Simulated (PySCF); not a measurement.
H10Si4, charge +1, doublet, at the geometry of the source list (a state made from the parent by changing its charge; the spin is typed, not shown lowest).

The PySCF input:
```python
from pyscf import gto, scf, dft

mol = gto.M(
    atom='''
Si   -0.007900    2.108500   -0.742900
Si    0.052400    0.167200    0.539700
Si    1.918400   -1.145100    0.078200
Si   -1.934300   -1.039300    0.419500
H     1.201500    2.926100   -0.623400
H    -0.142900    1.776200   -2.163800
H    -1.131200    2.990100   -0.416800
H     0.189400    0.604500    1.951000
H     3.187600   -0.428500    0.223200
H     1.872400   -1.627700   -1.304800
H     2.021200   -2.334400    0.927000
H    -1.951000   -2.225300    1.278900
H    -3.117300   -0.255300    0.781800
H    -2.158300   -1.517000   -0.947700
''',
    basis='sto-3g',
    charge=1,
    spin=1,
    verbose=4,
)

mf = dft.UKS(mol)
mf.xc = 'm062x'
mf.kernel()
```

What does this run give for the total energy, Mulliken (on the basis functions themselves) charges in atom order, nuclear repulsion energy, HOMO energy?


The total energy comes out as -1150.304156 Ha. The Mulliken (on the basis functions themselves) charges in atom order is Si1 0.50, Si2 0.24, Si3 0.44, Si4 0.44, H5 -0.04, H6 -0.06, H7 -0.04, H8 -0.06, H9 -0.08, H10 -0.08, H11 -0.05, H12 -0.05, H13 -0.08, H14 -0.08 and the nuclear repulsion energy comes out as 328.6043 Eh. The HOMO energy comes out as -12.40 eV.

These values belong to the state on which the SCF converged, which isn't shown to be the lowest.
